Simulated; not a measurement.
`ClBCCl` + `[CH3][Al]([CH3])[OH]` → `[CH3][Al]([CH3])[O]BCl` + `CCl`  (ligand exchange at a B–C bond)

Isolated molecules relaxed with PBE0-D4/def2-TZVP; ΔE leaves out vibrations. CBS: MP2 limit from def2 TZ/QZ plus the TZ coupled-cluster correction, frozen cores. This one scheme is used for every species. DFT in def2-TZVPP. B3LYP here is the variant with VWN-RPA as its local correlation; programs differ in this. One conformer a species, not always the lowest. Close contacts that the SMILES don't draw, and that count in the energies: Cl···Al 2.55 Å in `[CH3][Al]([CH3])[O]BCl`.

`ClBCCl`:

Z-matrix (Å, degrees):
```
C
B 1 1.562
Cl 1 1.804 2 96.5
H 1 1.088 2 116.8 3 -113.5
H 1 1.088 2 115.9 3 112.7
Cl 2 1.743 1 120.2 3 98.7
H 2 1.190 1 121.6 3 -79.1
```

`[CH3][Al]([CH3])[OH]`:

```xyz
11

C     0.878    0.525   -1.542
Al   -0.288    0.300   -0.002
C    -0.081   -1.113    1.331
O    -1.564    1.423    0.133
H     0.973   -0.405   -2.113
H     1.892    0.800   -1.231
H     0.515    1.302   -2.218
H    -0.670   -1.993    1.051
H    -0.420   -0.808    2.325
H     0.958   -1.443    1.416
H    -2.194    1.411    0.851
```

`[CH3][Al]([CH3])[O]BCl`:

Cartesian coordinates in Å:
```
C -1.122 1.534 -0.609
Al -0.023 -0.013 -0.191
C -0.512 -1.876 -0.448
O 1.749 0.307 -0.137
B 2.075 0.424 1.117
Cl 0.614 0.216 2.270
H -2.139 1.422 -0.222
H -1.207 1.670 -1.693
H -0.706 2.458 -0.198
H 0.196 -2.558 0.030
H -1.507 -2.090 -0.047
H -0.538 -2.129 -1.514
H 3.120 0.636 1.642
```

`CCl`:

Cartesian coordinates in Å:
```
C 0.012 -0.108 -0.097
Cl -0.135 1.208 1.082
H 0.879 -0.711 0.161
H 0.135 0.324 -1.087
H -0.892 -0.712 -0.059
```

```json
{"level": "B3LYP", "ΔE (kJ/mol)": "-156.0"}
{"level": "HF/def2-TZVPP", "ΔE (kJ/mol)": "-161.8"}
{"level": "CCSD(T)/def2-TZVPP", "ΔE (kJ/mol)": "-161.3"}
{"level": "MP2/CBS(def2)", "ΔE (kJ/mol)": "-162.5"}
```

What does CCSD(T)/CBS give? (Estimate.)

The program gave: -162.0 kJ/mol. The listed levels differ from it by 6.0, 0.2, 0.7, -0.5 kJ/mol.

Largest T1 diagnostic among the species: 0.012.

The D4 term adds −4.9 kJ/mol with B3LYP and −3.0 kJ/mol with PBE0; it sums over pairs of atoms, weighted by their polarisabilities, and B3LYP, whose exchange is more repulsive, gets the larger term. From PBE to PBE0 (25 % exact exchange), in def2-TZVPP and without D4, ΔE moves by −3.7 kJ/mol.

CCSD(T)/CBS has its own doubt, a few kJ/mol and more with outer-core shells, so smaller differences from it don't rank the levels.

Wall-clock times of runs on species here (5 to 13 atoms): PBE0-D4/def2-TZVPP single point (4 runs), 1.3 to 6.5 s each on 2 threads, plus one NVIDIA H100 GPU for one of the runs; CCSD(T)/def2-TZVPP single point (4 runs), 3 s to 3.5 min each on 2 threads, plus one NVIDIA H100 GPU for one of the runs; PBE0-D4/def2-TZVP relaxation (4 runs), 6.5 s to 2.2 min each on 2 threads, plus one NVIDIA H100 GPU for one of the runs; PBE0-D4/def2-TZVP vibrational analysis (3 runs), 16 s to 4.7 min each on 2 threads. They ran on AMD EPYC 7R13 or Arm Neoverse V1 (where recorded). Some hosts and some GPUs were shared, and the program was a development build.
